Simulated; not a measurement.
Reactions of F$_{3}$H$_{2}$NSi, SMILES `N[Si](F)(F)F`.

Isolated molecules relaxed with PBE0-D4/def2-TZVP; ΔE leaves out vibrations. CCSD(T)/CBS adds triple-zeta CCSD(T) − MP2 to the extrapolated MP2 energy (def2 sets, frozen cores). Small cases extrapolate CCSD(T) itself. Functionals use def2-TZVPP. For Ga outer-core shells are correlated without core-valence functions, which leaves a few kJ/mol of doubt a bond. Scalar relativity is left out up to krypton. One conformer a species, not always the lowest.

| reaction | PBE0-D4 (eV) | ωB97X-V (eV) | B2PLYP (eV) |
| --- | --- | --- | --- |
| `N[Si](F)(F)F` + CH₃OH → `CO[Si](F)(F)F` + NH₃ | -0.39 | -0.42 | -0.44 |
| `N[Si](F)(F)F` + `CC[Si](F)(F)F` → `F[Si](F)(F)[Si](F)(F)F` + `CCN` | 1.86 | 1.90 | 1.96 |
| `N[Si](F)(F)F` + HCl → `N[Si](F)(F)Cl` + H–F | 0.49 | 0.57 | 0.62 |
| `N[Si](F)(F)F` + `BCC[SiH2]Cl` → `F[Si](F)(F)[SiH2]Cl` + `BCCN` | 1.59 | 1.64 | 1.71 |
| `N[Si](F)(F)F` + `CCB(F)S` → `CC[Si](F)(F)F` + `NB(F)S` | -0.45 | -0.42 | -0.41 |
| `N[Si](F)(F)F` + `BOC[SiH3]` → `N[SiH](F)F` + `FBOC[SiH3]` | -0.01 | 0.01 | 0.02 |
| `N[Si](F)(F)F` + `F[Si](F)(F)S` → `F[Si](F)(F)S[Si](F)(F)F` + NH₃ | 0.17 | 0.24 | 0.30 |
| `N[Si](F)(F)F` + `C[NH][Ga]([F])[F]` → `CN[Si](F)(F)F` + `[NH2][Ga]([F])[F]` | -0.02 | -0.02 | -0.01 |
| `N[Si](F)(F)F` + `N[SiH2]S[SiH](N)F` → `N[SiH2]S[Si](N)(F)F` + `N[SiH](F)F` | -0.01 | -0.03 | -0.04 |
| `N[Si](F)(F)F` + `CNBS` → `CN[Si](N)(F)F` + `FBS` | 0.69 | 0.67 | 0.72 |

Question: Give the CCSD(T)/CBS values in the same order. (An estimate is asked.)

Answer: Computed: -0.44, 2.00, 0.56, 1.74, -0.38, 0.07, 0.24, -0.01, -0.02, 0.73 eV.

Largest T1 diagnostic: 0.014, for `BOC[SiH3]`.

Extrapolated directly: `N[Si](F)(F)F` + HCl → `N[Si](F)(F)Cl` + H–F.

Wall-clock times of runs on species here (2 to 13 atoms): PBE0-D4/def2-TZVPP single point (28 runs), 0.15 to 8.5 s each on 2 to 4 threads, plus one NVIDIA H100 GPU for 3 of the runs; PBE0-D4/def2-TZVP vibrational analysis (22 runs), 1.2 s to 8.7 min each on 2 to 4 threads, plus one NVIDIA H100 GPU for 2 of the runs. They ran on various AMD EPYC, Arm Neoverse and Intel Xeon processors (where recorded). Some hosts and some GPUs were shared, and the program was a development build.
